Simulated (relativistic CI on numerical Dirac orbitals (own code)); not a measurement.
**Electric-dipole transitions in Es18+**

These numbers are calculated, not measured: Dirac-Coulomb-Breit CI, separate exchange-only KLI orbitals for each configuration, a model potential for QED, unscaled Slater integrals (own radial code, finite nucleus).

Configuration list (outside the closed core [Xe] 4f14): 5d10 5f 6s2, 5d10 6s2 6p, 5d10 5f3, 5d10 5f2 6s, 5d10 5f 6s 6p, 5d10 6s 6p2, 5d10 5f2 6p, 5d10 5f 6s 6d, 5d10 6s2 5g, 5d10 6s2 6d, 5d9 5f2 6s2, 5d10 5f 6s 6f, 5d10 5f2 6d, 5d10 6s2 7s, 5d10 5f 6p 6d, 5d10 5f 6s 6g, 5d10 5f2 7s, 5d10 5f2 5g, 5d10 6s2 6f, 5d10 6s 6p 6f, 5d10 6s 6d2, 5d10 6s2 7p, 5d10 5f2 6f, 5d10 5f 6s 7s, 5d10 5f 6p 7s, 5d10 5f 6p2, 5d10 6p3, 5d10 5g 6p2, 5d10 6p2 6d, 5d10 5f 6d2, 5d10 6p 6d2, 5d10 5g 6d2, 5d10 6d3, 5d10 6s 6p 6d, 5d10 6s 6p 7s, 5d10 6p2 7s, 5d10 6p 6d 7s, 5d10 6s 5g 6p, 5d10 5g 6p 6d, 5d10 5f 5g2, 5d10 5g2 6p, 5d10 5g3, 5d10 5g2 6d, 5d10 5f 6f2, 5d10 6p 6f2, 5d10 5g 6f2, 5d10 6d 6f2. Double excitations out of closed p, d and f shells are left out; levels of such configurations are missing from the list, as are those of other unlisted configurations, and high levels can miss mixing partners. Some configurations lack a partner that the ground configuration has and come out too high, among them 5d9 5f2 6s2, 5d10 6s2 6f, 5d10 6s2 7p, 5d10 6s2 7s.

```tsv
λ vac (nm)	Lower	Upper	A (s⁻¹)	gf	Branching (%)
9.6960	5d10 5f 6s2 2F°_5/2 [1]	5d10 6s2 5g 2G_7/2 [249]	1.39e+11	1.57e+00	95.9
9.8750	5d10 5f 6s2 2F°_7/2 [2]	5d10 6s2 5g 2G_9/2 [251]	1.92e+11	2.81e+00	99.9
14.289	5d10 5f2 6s 4H_13/2 [12]	5d10 5f 6s 6d 4G°_11/2 [212]	9.75e+10	3.58e+00	46.4
14.515	5d10 5f2 6s 4H_9/2 [5]	5d10 5f 6s 6d 4G°_7/2 [197]	1.09e+11	2.76e+00	32.1
14.564	5d10 5f2 6s 4H_7/2 [4]	5d10 5f 6s 6d 4G°_5/2 [193]	1.07e+11	2.05e+00	31.5
15.388	5d10 6s2 6p 2P°_1/2 [3]	5d10 6s2 6d 2D_3/2 [143]	3.00e+11	4.26e+00	76.5
15.573	5d10 5f 6s 6p 4G_5/2 [15]	5d10 5f 6s 6d 4H°_7/2 [192]	1.51e+11	4.38e+00	64.1
15.768	5d10 5f 6s 6p 4G_7/2 [22]	5d10 5f 6s 6d 4H°_9/2 [195]	1.77e+11	6.60e+00	74.1
15.905	5d10 5f 6s 6p 4G_9/2 [32]	5d10 5f 6s 6d 4H°_11/2 [203]	1.63e+11	7.43e+00	68.7
19.003	5d10 6s2 6p 2P°_1/2 [3]	5d10 6s 6p2 2P_1/2 [124]	1.76e+11	1.90e+00	96.4
19.241	5d10 6s2 6p 2P°_1/2 [3]	5d10 6s 6p2 2D_3/2 [123]	7.30e+10	1.62e+00	91.7
19.761	5d10 5f 6s2 2F°_7/2 [2]	5d10 5f 6s 6p 2D_5/2 [119]	7.53e+10	2.65e+00	94.6
19.776	5d10 5f 6s2 2F°_5/2 [1]	5d10 5f 6s 6p 2G_7/2 [111]	9.47e+10	4.44e+00	97.0
19.817	5d10 5f 6s2 2F°_7/2 [2]	5d10 5f 6s 6p 2G_9/2 [118]	9.83e+10	5.79e+00	100.0
19.892	5d10 5f 6s2 2F°_5/2 [1]	5d10 5f 6s 6p 2F_5/2 [110]	4.95e+10	1.76e+00	99.6
19.951	5d10 5f2 6s 4H_7/2 [4]	5d10 5f2 6p 4G°_5/2 [128]	7.79e+10	2.79e+00	84.9
20.037	5d10 5f2 6s 4H_13/2 [12]	5d10 5f2 6p 2I°_13/2 [150]	3.97e+10	3.34e+00	43.3
20.041	5d10 5f 6s2 2F°_7/2 [2]	5d10 5f 6s 6p 2F_7/2 [116]	8.88e+10	4.28e+00	97.2
20.094	5d10 5f2 6s 2I_13/2 [23]	5d10 5f2 6p 2K°_15/2 [167]	9.31e+10	9.02e+00	99.8
20.223	5d10 5f2 6s 4F_5/2 [7]	5d10 5f2 6p 4G°_7/2 [131]	4.97e+10	2.44e+00	54.6
20.250	5d10 5f2 6s 4H_13/2 [12]	5d10 5f2 6p 4I°_15/2 [145]	9.23e+10	9.08e+00	99.9
20.258	5d10 5f2 6s 4H_9/2 [5]	5d10 5f2 6p 4I°_11/2 [127]	7.72e+10	5.70e+00	84.8
20.296	5d10 5f2 6s 4H_11/2 [8]	5d10 5f2 6p 4I°_13/2 [135]	7.98e+10	6.90e+00	87.1
20.347	5d10 5f2 6s 2G_9/2 [20]	5d10 5f2 6p 2H°_11/2 [154]	8.63e+10	6.43e+00	94.6
20.376	5d10 5f2 6s 4H_7/2 [4]	5d10 5f2 6p 4H°_9/2 [126]	3.71e+10	2.31e+00	41.8
20.424	5d10 5f 6s2 2F°_5/2 [1]	5d10 5f 6s 6p 2F_5/2 [101]	3.92e+10	1.47e+00	93.6
20.452	5d10 5f2 6s 4H_7/2 [4]	5d10 5f2 6p 4H°_7/2 [125]	5.06e+10	2.54e+00	57.8
20.572	5d10 5f2 6s 2H_9/2 [11]	5d10 5f2 6p 2I°_11/2 [138]	5.45e+10	4.15e+00	59.9
20.623	5d10 5f2 6s 4F_9/2 [9]	5d10 5f2 6p 2H°_11/2 [134]	5.63e+10	4.31e+00	64.0
20.641	5d10 5f2 6s 4H_9/2 [5]	5d10 5f2 6p 4H°_9/2 [126]	4.42e+10	2.83e+00	49.8
```

Terms are leading LS components. Brackets give the number of a level in order of energy, since labels repeat. The list gives strong lines, with weight on those to low levels, without lines whose two gauges differ by over a factor of 2.5, among the lowest 400 of 2548 levels, so that lines to higher ones, which can be the strongest, are missing. Levels whose partners in the same complex of configurations lie outside the list can be far off, and so can their lines. Rates are taken at the computed energies, electric ones in the length gauge.

At this charge transitions that keep the count of f electrons are usually good to a few per cent. Terms inside the open d or f shell come out 10 to 20 % too wide with unscaled integrals. Levels that differ in their count of f electrons can be misplaced by several ten thousand cm⁻¹, since the correlation energy of f electrons is missing or only estimated; rates across such gaps can be off by orders of magnitude.

LS names give the leading component of a level, which can be under half, so a name can repeat, a term be missing and a line seem to break the LS rules.

Timing: the calculation behind this took 4.5 s of wall time on one thread of Intel Xeon 6975P-C (Granite Rapids). The host was shared, so the time is rough.
